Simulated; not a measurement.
Li+, 2 electrons, occupied as [He].

Calculated with a radial shooting solver on a logarithmic mesh with Libxc functionals: Dirac Kohn-Sham, PBE, spin-unpolarised, spherical densities, point nucleus; speed of light set to 13703.6 atomic units (100 times the physical value, a model run).

Energy parts (hartree):
part                     energy
total                  -7.25675
kinetic                 7.21522
electron-nucleus      -16.08950
Hartree                 3.27864
exchange-correlation   -1.66111

Orbitals (lengths in bohr, moments of r in powers of bohr; r(max) is where P^2 peaks):
orbital	occ.	eigenvalue (hartree)	r(max)
1s1/2	2	-2.22000	0.3605

The highest occupied level is 1s1/2 at -60.409 eV. The density falls to 0.001 e/bohr^3 at r = 1.86 bohr.

Time and hardware: the calculation behind this took 0.02 s on one thread (processor not recorded).
